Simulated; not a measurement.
The numbers below are computed, except where a source is named.
The francium ion Fr2+ inside a hard spherical wall (all orbitals vanish at R), configuration held at [Hg] 6p5 and not refilled when levels cross. Code: a radial shooting solver on a logarithmic mesh with Libxc functionals. Model: scalar-relativistic Kohn-Sham, PBE, spin-polarised, spherical densities, finite nucleus; open shells are filled with parallel spins first (spin-orbit coupling, left out, can overturn this in heavy ions); Fermi nuclear charge, rms radius 5.6951 fm. Eigenvalues in eV for spin up, with the zero of energy where the potential of the charges vanishes at infinity; a dash marks a level that is unbound or too diffuse for the functional's potential to be trusted. A positive occupied level is held by the wall or, in an anion where self-interaction has pushed it up, behind a barrier. The pressure on the wall is -dE/dV.

| R (bohr) | E (hartree) | kinetic (hartree) | e(5p) | e(5d) | e(6s) | e(6p) | e(7s, empty) | e(6d, empty) | pressure (GPa) |
|---|---|---|---|---|---|---|---|---|---|
| free | -24247.4488 | 27891.370 | -159.76 | -73.786 | -44.126 | -27.160 | -12.265 | -11.410 | 0 |
| 20 | -24247.4488 | 27891.370 | -159.76 | -73.786 | -44.126 | -27.160 | -12.265 | -11.410 | < 0.0001 |
| 15 | -24247.4488 | 27891.370 | -159.76 | -73.786 | -44.126 | -27.160 | -12.264 | -11.410 | < 0.0001 |
| 12 | -24247.4488 | 27891.370 | -159.76 | -73.786 | -44.126 | -27.160 | -12.264 | -11.410 | < 0.0001 |
| 10 | -24247.4488 | 27891.370 | -159.76 | -73.786 | -44.126 | -27.160 | -12.256 | -11.407 | < 0.0001 |
| 8 | -24247.4488 | 27891.371 | -159.76 | -73.784 | -44.125 | -27.158 | -12.133 | -11.363 | 0.00203 |
| 7 | -24247.4486 | 27891.374 | -159.75 | -73.774 | -44.117 | -27.150 | -11.804 | -11.237 | 0.0288 |
| 3.5 | -24246.8591 | 27895.213 | -153.84 | -68.153 | -39.353 | -20.966 | 17.846 | 2.547 | 236 |
| 3 | -24245.7452 | 27900.963 | -147.87 | -62.599 | -33.582 | -12.866 | 45.801 | 16.472 | 952 |
| 2.5 | -24242.2866 | 27916.748 | -135.98 | -51.504 | -18.900 | 7.440 | 105.55 | 47.638 | 4440 |
| 2 | -24230.0028 | 27966.944 | -109.89 | -25.484 | 25.696 | 65.824 | 248.46 | 126.02 | 26500 |

Timing: 11 timed runs behind this took 0.36 to 0.41 s of wall time each (median 0.39 s), on one thread (processor not recorded).
